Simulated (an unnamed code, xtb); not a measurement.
**Relative energy of two isomers of C5H9B**

Structure X is `B1CC=CCC1`, a singlet and structure Y is `C=C1BCCC1`, a singlet. Both are isolated molecules in the gas phase, relaxed with PBE0-D3(BJ)/def2-SVP; the shapes shown needn't be the lowest conformers.

X (Å):

```xyz
15

C    -0.9598    1.1282    0.4515
C    -0.7200    1.1714    1.9318
C     0.0022    0.2595    2.5948
C     0.6593   -0.9321    1.9581
C    -0.0124   -1.3799    0.6585
B    -0.6182   -0.2452   -0.2197
H    -0.8937   -0.4378   -1.3862
H    -0.3351    1.8875   -0.0682
H    -1.9867    1.4438    0.1886
H    -1.1446    2.0104    2.4953
H     0.1529    0.3909    3.6719
H     1.7176   -0.6817    1.7513
H     0.7060   -1.7600    2.6852
H    -0.9531   -1.9293    0.9021
H     0.5925   -2.1126    0.1022
```

Y (Å):

```xyz
15

C    -2.5747   -0.3519    0.5508
C    -1.2345   -0.4446    0.5318
C     1.1871    0.1719    0.6023
C     0.9246   -1.1166    1.4012
C    -0.4110   -1.6673    0.8796
B    -0.2435    0.7288    0.2769
H    -3.2236   -1.1920    0.8290
H    -3.0741    0.5877    0.2938
H    -0.5378    1.8339   -0.1167
H     1.6031   -0.0789   -0.3995
H     1.9161    0.8612    1.0547
H     1.7398   -1.8545    1.3347
H     0.8175   -0.8610    2.4694
H    -0.9082   -2.3526    1.5850
H    -0.2313   -2.2462   -0.0462
```

Estimate which is lower in electronic energy at CCSD(T)/def2-SVP + ΔMP2/def2-TZVPP, and by roughly how much.

The CCSD(T)/def2-SVP + ΔMP2/def2-TZVPP calculation puts structure X lower, by 10.8 kJ/mol.

Level by level:

| level | geometry | E(Y) − E(X) (kJ/mol) | departure from the last row (kJ/mol) | job, with rough time for the two |
| --- | --- | --- | --- | --- |
| GFN2-xTB | GFN2-xTB | +10.5 | −0.3 | optimisation |
| HF/STO-3G | GFN2-xTB | +11.1 | +0.2 | single point, 1.6 s |
| r2SCAN-D4/def2-SVP | GFN2-xTB | +16.0 | +5.1 | single point, 6.6 s |
| PBE0-D3(BJ)/def2-SVP | PBE0-D3(BJ)/def2-SVP | +18.6 | +7.8 | optimisation, 1.8 min |
| HF/def2-SVP | PBE0-D3(BJ)/def2-SVP | +15.3 | +4.5 | part of the CCSD(T) run |
| MP2/def2-SVP | PBE0-D3(BJ)/def2-SVP | +10.4 | −0.5 | part of the CCSD(T) run |
| CCSD(T)/def2-SVP | PBE0-D3(BJ)/def2-SVP | +10.8 | 0.0 | single point |
| CCSD(T)/def2-SVP + ΔMP2/def2-TZVPP | PBE0-D3(BJ)/def2-SVP | +10.8 |  | single point, 61 s |

As drawn, both hold the same kinds of bond in the same numbers. Structure X has a 6-membered ring, Y a 5-membered ring.

The levels shown agree on the order. The largest departure from CCSD(T)/def2-SVP + ΔMP2/def2-TZVPP is that of PBE0-D3(BJ)/def2-SVP, 7.8 kJ/mol. The last row adds to CCSD(T) the change of the MP2 difference between the two basis sets, here 0.0 kJ/mol.

With thermal terms from frequencies at re-optimised GFN2-xTB minima (ideal gas, soft modes damped towards free rotors, one conformer each, 298.15 K, 1 atm): the zero-point term adds +1.0 kJ/mol; ΔH is +11.9 and ΔG +12.2 kJ/mol.

The correlated steps freeze 6 core orbitals. Codes used: unnamed code, xtb 6.7.1; the last row on 2 threads of Intel(R) Xeon(R) Processor on a shared host.
